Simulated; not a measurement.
Results of a calculation; reference values are marked as such.
Po+, configuration [Hg] 6p2 7p1 (not the ground configuration). Level of theory: scalar-relativistic Kohn-Sham, PBE, spin-polarised, spherical densities, finite nucleus; open shells are filled with parallel spins first (spin-orbit coupling, left out, can overturn this in heavy ions); Fermi nuclear charge, rms radius 5.5628 fm (a radial shooting solver on a logarithmic mesh with Libxc functionals).

X-ray form factor f0, the Fourier transform of the density (f0(0) = 83):

| sin(theta)/lambda (1/angstrom) | f0 (electrons) |
|---|---|
| 0.05 | 81.471 |
| 0.1 | 78.443 |
| 0.15 | 74.932 |
| 0.2 | 71.005 |
| 0.25 | 67.002 |
| 0.3 | 63.174 |
| 0.4 | 56.256 |
| 0.5 | 50.320 |
| 0.6 | 45.291 |
| 0.8 | 37.381 |
| 1 | 31.295 |
| 1.25 | 25.269 |
| 1.5 | 20.783 |
| 2 | 15.632 |

Run time: the run behind this took 0.34 s of wall time on one thread (processor not recorded).
